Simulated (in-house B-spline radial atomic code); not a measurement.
Settings and results of a run for Lr II (Lr+). Level of theory: scalar-relativistic (X2C) HSE06, spin-polarised, spherical fractional occupations, exact exchange averaged over the configuration, Fermi nucleus of rms radius 5.94651 fm; calculated with a B-spline radial code for spherical atoms.

Command:
```bash
python run_scf.py task.json out
```
Settings (nuclear radius in fm, mass in u):
```
Z                103
configuration    [Rn] 5f14 7s2
hamiltonian      x2c
method           hse06
spin_polarised   True
nucleus          fermi
rms_radius       5.94651
atomic_mass      266.11987
speed_of_light   137.035999084
exact_exchange   averaged over the configuration
```

Output (hartree, bohr):
```
 radial grid: 80 intervals, B-splines of order 8, outer radius 60 bohr

 iter        energy (Eh)    residual
    1      -37549.974221    2.30e+00
    2      -37550.982434    3.08e-01
    3      -37553.495348    1.23e-01
    4      -37553.920933    4.11e-02
    5      -37553.852911    5.54e-02
    6      -37553.953193    1.75e-02
    7      -37553.964130    2.13e-03
    8      -37553.964300    3.45e-05
    9      -37553.964300    5.82e-06
   10      -37553.964300    1.13e-07

 total energy                    -37553.96430
 kinetic                           49495.4077
 electron-nucleus                -100251.0141
 Hartree                           13805.9529
 exact exchange                     -146.8420
 exchange-correlation               -457.4688

 orbital      occ     eigenvalue          <r>       <r^2>       <1/r>       r_max
 1s up      1.000     -5630.1687    0.0104111 0.000160905     184.166    0.005358
 1s down    1.000     -5630.1687    0.0104111 0.000160905     184.166    0.005358
 2s up      1.000     -1102.8778    0.0467294  0.00266742     45.0318     0.03988
 2s down    1.000     -1102.8778    0.0467294  0.00266742     45.0318     0.03988
 2p up      3.000      -884.5928    0.0452786   0.0025386     29.0186     0.03458
 2p down    3.000      -884.5928    0.0452786   0.0025386     29.0186     0.03458
 3s up      1.000      -289.2811     0.123249   0.0175685     15.4757      0.1149
 3s down    1.000      -289.2811     0.123249   0.0175685     15.4757      0.1149
 3p up      3.000      -229.8121     0.129546   0.0196156     11.3258      0.1197
 3p down    3.000      -229.8121     0.129546   0.0196156     11.3258      0.1197
 3d up      5.000      -182.4759     0.120044   0.0168437       9.977     0.09904
 3d down    5.000      -182.4759     0.120044   0.0168437       9.977     0.09904
 4s up      1.000       -79.0264     0.265573   0.0798138     6.44191       0.255
 4s down    1.000       -79.0264     0.265573   0.0798138     6.44191       0.255
 4p up      3.000       -59.5193     0.289424   0.0953067     5.03991      0.2764
 4p down    3.000       -59.5193     0.289424   0.0953067     5.03991      0.2764
 4d up      5.000       -41.6392     0.301004    0.104225     4.42629      0.2805
 4d down    5.000       -41.6392     0.301004    0.104225     4.42629      0.2805
 5s up      1.000       -18.8562     0.537341    0.323041     2.86519      0.5163
 5s down    1.000       -18.8562     0.537341    0.323041     2.86519      0.5163
 5p up      3.000       -12.4948     0.608064    0.415273     2.29895      0.5768
 5p down    3.000       -12.4948     0.608064    0.415273     2.29895      0.5768
 4f up      7.000       -24.5934     0.289835   0.0972989     4.05802      0.2388
 4f down    7.000       -24.5934     0.289835   0.0972989     4.05802      0.2388
 5d up      5.000        -6.2988     0.704116    0.563231     1.90224      0.6446
 5d down    5.000        -6.2988     0.704116    0.563231     1.90224      0.6446
 6s up      1.000        -2.9839      1.18015     1.55824     1.17066       1.077
 6s down    1.000        -2.9839      1.18015     1.55824     1.17066       1.077
 6p up      3.000        -1.4673      1.49394      2.5196    0.871919       1.308
 6p down    3.000        -1.4673      1.49394      2.5196    0.871919       1.308
 5f up      7.000        -0.7985     0.986495     1.18323     1.34829      0.7635
 5f down    7.000        -0.7985     0.986495     1.18323     1.34829      0.7635
 7s up      1.000        -0.4313      3.21081     11.5599    0.392185       2.809
 7s down    1.000        -0.4313      3.21081     11.5599    0.392185       2.809
```

Run time, properties included: 6.6 s on 1 thread of Arm Neoverse N1, on a shared host.

One-electron X2C: radii and densities carry no picture-change correction, so inner-shell <1/r> comes out high (for 1s by about 2 % at Z = 33, 5 % at 54, 10 % at 75, 30 % at 118) and <r> low.
